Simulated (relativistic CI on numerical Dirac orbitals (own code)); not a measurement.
# One change at a time: Cm⁷⁸⁺

Base calculation: Dirac-Coulomb-Breit CI, separate exchange-only KLI orbitals for each configuration, model QED, unscaled Slater integrals.

Configuration list (outside the closed core [Ne]): 3s²3p⁶, 3s²3p⁵3d, 3s3p⁶3d, 3s²3p⁵4s, 3s²3p⁵4p, 3s²3p⁵4d, 3s²3p⁵4f, 3s3p⁶4s, 3p⁶3d4p, 3s3p⁶4p, 3s3p⁶4d, 3s3p⁶4f, 3s²3p⁵5s, 3s²3p⁵5p, 3s²3p⁵5d, 3s²3p⁵5f, 3s²3p⁵5g, 3s3p⁶5s, 3s²3p⁵6s, 3s3p⁶5p, 3s²3p⁵6p, 3s²3p⁵6d, 3p⁶3d², 3p⁵3d³, 3p⁵3d²4s, 3p⁵3d²4p, 3p⁵3d²4d, 3p⁵3d²4f, 3p⁶3d4s, 3p⁵3d4s², 3p⁵3d4s4p, 3p⁵3d4s4d, 3p⁵3d4s4f. Double excitations out of closed p, d and f shells are left out; levels of such configurations are missing from the list, as are those of other unlisted configurations, and high levels can miss mixing partners. These lack a partner that the ground configuration has and come out too high: 3s²3p⁵5s, 3s²3p⁵5p, 3s²3p⁵5d, 3s²3p⁵5f, 3s²3p⁵5g.

Variants: (1) configuration mixing switched off. Shifts of the energy above 3s²3p⁶ ¹S0, in eV, for the lowest level and the first level of each name with at least 55 % of one term (blank where a level changes its place among those of its configuration and J or its character, or is not in the variant):

| Level | Base | Δ(1) |
| --- | --- | --- |
| 3s²3p⁶ ¹S0 | 0.00 | 0.00 |
| 3s²3p⁵3d ³P°0 | 334.73 | -0.66 |
| 3s²3p⁵3d ³P°1 | 352.30 | -0.66 |
| 3s²3p⁵3d ³F°4 | 605.88 | -0.55 |
| 3s²3p⁵3d ³D°3 | 629.64 | -0.68 |
| 3s²3p⁵3d ¹P°1 | 670.89 | -0.68 |
| 3s²3p⁵3d ³F°2 | 1608.32 | -0.57 |
| 3s3p⁶3d ³D1 | 1946.79 | -0.20 |
| 3s3p⁶3d ³D2 | 1957.32 | -0.21 |
| 3s3p⁶3d ³D3 | 2207.89 | -0.24 |
| 3s3p⁶3d ¹D2 | 2228.34 | -0.18 |
| 3p⁶3d² ³F2 | 3916.59 | +0.49 |
| 3p⁶3d² ³P0 | 3953.05 | +0.32 |
| 3p⁶3d² ³F3 | 4172.25 | +0.63 |
| 3p⁶3d² ¹G4 | 4191.68 | +0.69 |
| 3p⁶3d² ³P1 | 4196.02 | +0.58 |
| 3s²3p⁵4s ³P°2 | 4284.13 | -0.31 |
| 3s²3p⁵4s ¹P°1 | 4289.91 | -0.36 |
| 3p⁶3d² ³F4 | 4439.28 | +0.64 |
| 3p⁶3d² ¹S0 | 4488.59 | +0.07 |

At this charge energies of transitions that change n are usually good to better than 1 %, and those within a shell (Δn = 0) to a few per cent.

Ionisation energy from the two ground configurations alone: base 10752.8 eV. The NIST ASD value (theoretical) is 10760 eV.

LS names give the leading component of a level, which can be under half, so a name can repeat, a term be missing and a line seem to break the LS rules.

Timing: of two timed runs behind this, the shorter took 3.8 s of wall time and the longer 3.9 s, on one thread of Arm Neoverse V2. The hosts were shared with other jobs, which can slow a run.
